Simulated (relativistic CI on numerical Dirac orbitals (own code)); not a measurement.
# Electric-dipole lines of Ra LXXIX

Calculated at this level of theory: Dirac-Coulomb-Breit CI, separate exchange-only KLI orbitals for each configuration, a model potential for QED, unscaled Slater integrals (own radial code, finite nucleus).

Configurations in the expansion (outside the closed core 1s2): 2s2 2p6, 2s2 2p5 3s, 2s2 2p5 3p, 2s2 2p5 3d, 2s 2p6 3s, 2s 2p6 3p, 2s 2p6 3d, 2s2 2p5 4s, 2s2 2p5 4p, 2s2 2p5 4d, 2s2 2p5 4f, 2s2 2p4 3s2, 2s2 2p4 3s 3p, 2s2 2p5 5s, 2s2 2p4 3s 3d, 2s2 2p5 5p, 2s2 2p4 3p2, 2s2 2p5 5d, 2s2 2p5 5f, 2s2 2p5 5g, 2s 2p6 4s, 2s2 2p4 3p 3d, 2s 2p6 4p, 2s 2p6 4d, 2s 2p5 3s2, 2s 2p6 4f, 2s2 2p4 3d2, 2s 2p5 3s 3p, 2s 2p5 3s 3d, 2s 2p5 3p2, 2s 2p6 5s, 2s 2p5 3p 3d, 2s 2p6 5p, 2s 2p6 5d, 2s 2p6 5f, 2s 2p6 5g. Levels of other configurations are missing.

```
λ vac (Å)                  Lower                   Upper   A (s⁻¹)  log gf  S velocity/length
   0.7086       2s2 2p6 1S_0 [1]   2s2 2p5 4d 1P°_1 [53]  2.10e+15   -0.32               0.98
   0.7633       2s2 2p6 1S_0 [1]   2s2 2p5 3d 3D°_1 [29]  3.63e+15   -0.02               1.00
   0.9310       2s2 2p6 1S_0 [1]   2s2 2p5 3d 1P°_1 [17]  5.80e+15    0.35               1.00
   1.9952  2s2 2p5 3d 3F°_4 [14]    2s2 2p5 5f 3G_5 [82]  1.87e+14    0.09               0.99
   2.2933    2s2 2p5 3p 3D_2 [5]   2s2 2p5 4d 3F°_3 [47]  2.01e+14    0.05               0.99
   2.6853    2s2 2p5 3p 1P_1 [7]   2s2 2p5 4d 1D°_2 [51]  1.73e+14   -0.03               1.00
   2.6853   2s2 2p5 3p 3D_2 [26]  2s2 2p5 4d 3F°_3 [103]  2.71e+14    0.31               1.00
   2.6869    2s2 2p5 3p 3D_3 [6]   2s2 2p5 4d 3F°_4 [50]  2.72e+14    0.42               1.00
   2.6921    2s2 2p5 3p 3P_2 [8]   2s2 2p5 4d 3D°_3 [52]  2.17e+14    0.22               1.00
   2.7808  2s2 2p5 3d 3P°_0 [10]    2s2 2p5 4f 3D_1 [55]  2.75e+14   -0.02               0.99
   2.7843  2s2 2p5 3d 3F°_2 [28]   2s2 2p5 4f 3G_3 [105]  5.34e+14    0.64               0.99
   2.7868  2s2 2p5 3d 3P°_1 [12]    2s2 2p5 4f 3F_2 [56]  3.30e+14    0.28               0.99
   2.7873    2s 2p6 3d 3D_1 [34]   2s 2p6 4f 3F°_2 [119]  4.71e+14    0.44               1.00
   2.7877  2s2 2p5 3d 3F°_3 [11]    2s2 2p5 4f 3G_4 [54]  5.33e+14    0.75               1.00
   2.7908    2s 2p6 3d 3D_2 [35]   2s 2p6 4f 3F°_3 [118]  5.22e+14    0.63               1.00
   2.7924  2s2 2p5 3d 3D°_2 [13]    2s2 2p5 4f 3F_3 [57]  4.24e+14    0.54               0.99
   2.7930  2s2 2p5 3d 3D°_2 [13]    2s2 2p5 4f 3F_2 [56]  1.95e+14    0.06               0.99
   2.8006  2s2 2p5 3d 3D°_1 [29]   2s2 2p5 4f 3F_2 [106]  4.78e+14    0.45               0.99
   2.8859  2s2 2p5 3d 3F°_4 [14]    2s2 2p5 4f 3G_5 [58]  5.48e+14    0.88               1.00
   2.8877  2s2 2p5 3d 3P°_2 [30]   2s2 2p5 4f 3D_3 [109]  5.22e+14    0.66               0.99
   2.8883    2s 2p6 3d 3D_3 [40]   2s 2p6 4f 3F°_4 [120]  5.43e+14    0.79               1.00
   2.8900  2s2 2p5 3d 1D°_2 [15]    2s2 2p5 4f 1F_3 [60]  4.53e+14    0.60               0.99
   2.8902  2s2 2p5 3d 3F°_3 [31]   2s2 2p5 4f 3G_4 [108]  5.47e+14    0.79               0.99
   2.8977  2s2 2p5 3d 3D°_3 [16]    2s2 2p5 4f 3F_4 [61]  4.86e+14    0.74               0.99
   2.8995    2s 2p6 3d 1D_2 [41]   2s 2p6 4f 1F°_3 [121]  5.08e+14    0.65               1.00
   2.9224  2s2 2p5 3d 1P°_1 [17]    2s2 2p5 4f 1D_2 [59]  4.44e+14    0.45               0.99
   3.2688    2s2 2p5 3p 3D_3 [6]    2s 2p6 3p 3P°_2 [32]  9.45e+13   -0.12               0.99
   6.0179  2s2 2p5 4d 3F°_3 [47]    2s2 2p5 5f 3G_4 [79]  9.47e+13    0.67               1.00
   6.2066  2s2 2p5 4d 3F°_4 [50]    2s2 2p5 5f 3G_5 [82]  1.00e+14    0.80               1.00
   6.2128  2s2 2p5 4d 1D°_2 [51]    2s2 2p5 5f 1F_3 [84]  8.21e+13    0.52               1.00
   6.2247  2s2 2p5 4d 3D°_3 [52]    2s2 2p5 5f 3F_4 [85]  8.95e+13    0.67               1.00
   6.3303   2s2 2p5 4f 3G_4 [54]   2s2 2p5 5g 3H°_5 [86]  1.63e+14    1.03               1.00
   6.3322   2s2 2p5 4f 3D_1 [55]   2s2 2p5 5g 3F°_2 [87]  1.30e+14    0.59               1.00
   6.3329  2s2 2p5 4f 3G_3 [105]  2s2 2p5 5g 3H°_4 [136]  1.63e+14    0.95               1.00
   6.3359  2s2 2p5 4f 3F_2 [106]  2s2 2p5 5g 3G°_3 [137]  1.55e+14    0.82               1.00
   6.3381   2s2 2p5 4f 3F_2 [56]   2s2 2p5 5g 3G°_3 [88]  1.32e+14    0.75               1.00
   6.3405   2s2 2p5 4f 3F_3 [57]   2s2 2p5 5g 3G°_4 [89]  1.45e+14    0.90               1.00
   6.4153   2s2 2p5 4f 3G_5 [58]   2s2 2p5 5g 3H°_6 [90]  1.66e+14    1.12               1.00
   6.4199  2s2 2p5 4f 3G_4 [108]  2s2 2p5 5g 3H°_5 [138]  1.66e+14    1.05               1.00
   6.4201  2s2 2p5 4f 3D_3 [109]  2s2 2p5 5g 3F°_4 [139]  1.62e+14    0.95               1.00
   6.4244   2s2 2p5 4f 1D_2 [59]   2s2 2p5 5g 1F°_3 [91]  1.48e+14    0.81               1.00
   6.4246   2s2 2p5 4f 1F_3 [60]   2s2 2p5 5g 1G°_4 [92]  1.48e+14    0.91               1.00
   6.4267   2s2 2p5 4f 3F_4 [61]   2s2 2p5 5g 3G°_5 [93]  1.54e+14    1.02               1.00
   11.448    2s2 2p5 3p 3D_2 [5]   2s2 2p5 3d 3F°_3 [11]  6.56e+12   -0.04               1.01
   11.551   2s2 2p5 3s 3P°_2 [2]     2s2 2p5 3p 3D_3 [6]  9.08e+12    0.10               1.02
```

Terms are leading LS components. Brackets give the number of a level in order of energy, since labels repeat. The list gives strong lines, with weight on those to low levels, among the lowest 139 of 838 levels, so that lines to higher ones, which can be the strongest, are missing. Levels whose partners in the same complex of configurations lie outside the list can be far off, and so can their lines. Rates are taken at the computed energies, electric ones in the length gauge. A velocity-to-length ratio far from 1 marks an uncertain rate.

At this charge energies of transitions that change n are usually good to better than 1 %, and those within a shell (Δn = 0) to a few per cent.

**Question.** From the table, what is the radiative lifetime of 2s2 2p5 5f 3G_5?

**Answer.** The listed rates from this level add up to about 2.88e+14 s⁻¹, 100 % of its decay; with all channels τ = 3.47e-15 s.

LS names give the leading component of a level, which can be under half, so a name can repeat, a term be missing and a line seem to break the LS rules.

Cost: the calculation behind this took 2.8 s of wall time on one thread (processor not recorded).
